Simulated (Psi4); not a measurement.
H₃BeBrOSi (SMILES [SiH3][O][Be][Br]), singlet, at a GFN2-xTB geometry (such geometries of metal compounds can be far from the true shape).

Psi4 was given this input:
```
memory 2 GB

molecule mol {
0 1
  Be   -0.058161   -0.079716   -0.025593
  Br    1.025452    0.412674    1.510553
  O    -0.813235   -0.366314   -1.156289
  Si   -1.678963   -0.647164   -2.503626
  H    -3.060670   -0.787965   -2.052235
  H    -1.124566   -1.873800   -3.069932
  H    -1.461575    0.527840   -3.343734
}

set basis cc-pvdz
set reference rhf

energy('scf')
print_variables()
```

**Question.** What does this run give for the dipole moment, number of basis functions?

**Answer.** 
```json
{
  "dipole_moment": "1.70 D",
  "number_of_basis_functions": "88"
}
```
